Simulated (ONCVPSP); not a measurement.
## Fm: one change to an ONCV potential, before and after

ONCVPSP 4.0.1 input, shortened (lines: element, Z, core and valence counts, functional; n l f; lmax; l rc ep ncon nbas qcut; lloc lpopt rc5 dvloc0; l nproj debl; icmod fcfact rcfact), PBE, scalar-relativistic:

```
  Fm 100.00   13    3        4      upf
    1    0    2.00
    2    0    2.00
    2    1    6.00
    3    0    2.00
    3    1    6.00
    3    2   10.00
    4    0    2.00
    4    1    6.00
    4    2   10.00
    4    3   14.00
    5    0    2.00
    5    1    6.00
    5    2   10.00
    5    3   12.00
    6    0    2.00
    6    1    6.00
    3
    0    2.15    0.00    4    7    5.60
    1    2.45    0.00    4    7    5.20
    2    2.55    0.32    3    7    3.10
    3    0.95    0.00    4    7   12.20
    3    5    0.95    0.00
    0    2    2.30
    1    2    2.60
    2    3    1.60
    3    0    3.30
    0    0.00    0.00
```

In the s channel the program set the typed energies aside and used -2.752, 0.050 Ha. In the d channel the program set the typed energies aside and used 0.050, 1.650, 3.250 Ha.

Change: f: rc 0.9.

Cutoffs: the cutoffs (Ha) at which the residual kinetic energy of the hardest occupied pseudo-wave falls to 1 and 0.1 mHa per electron; they do not see the model core or the augmentation charge, which bear on the density cutoff. Errors are all-electron minus pseudo energies relative to the spin-unpolarised reference configuration.

Question: What does the change do?

Answer: The potential gets harder (154 Ha and 220 Ha → 200 Ha and 249 Ha); both files keep a bound ghost (p, s); the errors of the 3 common tests hardly move. A smaller radius makes the pseudo-wave follow the all-electron one further in, where it bends more sharply, so more plane waves are needed.

| quantity | base | changed |
| --- | --- | --- |
| cutoff, loose | 154 Ha | 200 Ha |
| cutoff, tight | 220 Ha | 249 Ha |
| loose cutoff by channel | s 11 Ha, p 6.4 Ha, f 154 Ha | s 11 Ha, p 6.4 Ha, f 200 Ha |
| bound ghosts | s, p | s, p |
| GHOST(+) flags under 300 eV | s at 127.9 eV | s at 115.1 eV |
| tests with a reliable result | 3 of 4 | 3 of 4 |
| error for 5f12 6s2 6p6 7s2, meV [ΔE -19.37 eV] | +19 | +19 |
| error for 5f12 6s2 6p6 7s1, meV [ΔE -12.63 eV] | +12 | +12 |
| error for 5f11 6s2 6p6, meV [ΔE 27.17 eV] | +83 | +86 |
| s: phases at 2.18 bohr within 0.05 rad from the reference energy up to (Ha; the scan ends near 5) | 3.8 | 3.4 |
| p: phases at 2.49 bohr within 0.05 rad from the reference energy up to (Ha; the scan ends near 5) | 4.5 | 4.4 |
| d: phases at 2.58 bohr within 0.05 rad from the reference energy up to (Ha; the scan ends near 5) | to the end of the scan | to the end of the scan |

 A true bound ghost makes a file unfit for plane-wave use even where its test errors are small: the radial tests pick states by their node count and pass the ghost by.

Timing: of two timed runs behind this, the shorter took 6.7 s of wall time and the longer 6.8 s, on one thread (processor not recorded).
